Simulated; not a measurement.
Input (PBE-QIDH/def2-TZVPD):

Input:
```yaml
crystal:
  periodic: [false, false, false]
  atoms:
    - {symbol: Si, position_ang: [-1.75970509, 0.01797307, -0.00365181]}
    - {symbol: I, position_ang: [0.55884607, -0.00570788, 0.00115974]}
    - {symbol: H, position_ang: [-2.47847676, 1.29880875, -0.00643869]}
    - {symbol: H, position_ang: [-2.50449345, -1.24791426, -0.00390218]}
basis:
  gaussian:
    orbitals: def2-TZVPD
hamiltonian:
  xc: {name: PBE-QIDH}
total_charge: 1
magnetization: {spin_polarized: false}
correlation: {electrons: outside_noble_gas}
```

End of the output:

```
integrals: 0.09 GiB planned
944 factors; integrals over basis functions are off by at most 9.6e-4 eV
mean field: 0.46 GiB planned
mean field evaluation 1: about -15987.1333 eV, gradient 1.5e1 eV
mean field evaluation 2: about -15987.2388 eV, gradient 1.5e1 eV
mean field evaluation 4: about -15987.8507 eV, gradient 2.0e0 eV
mean field evaluation 8: about -15987.8599 eV, gradient 2.5e-2 eV
mean field evaluation 16: about -15987.8599 eV, gradient 3.3e-5 eV
mean field -15987.85985764 eV, -587.5430128075 hartree, gradient 3.8e-6 eV, S^2 0.000000; 0 other end points of the search recorded, 0 dependent functions left out
14 core orbitals not correlated
reference -15987.85986745 eV, -587.5430131680 hartree; 6, 6 occupied and 100, 100 virtual orbitals, 944 factors
second order -7.24497846 eV of doubles, -0.00000000 eV of singles
Total energy: -15990.27486027 eV, -587.6317625172 hartree
```
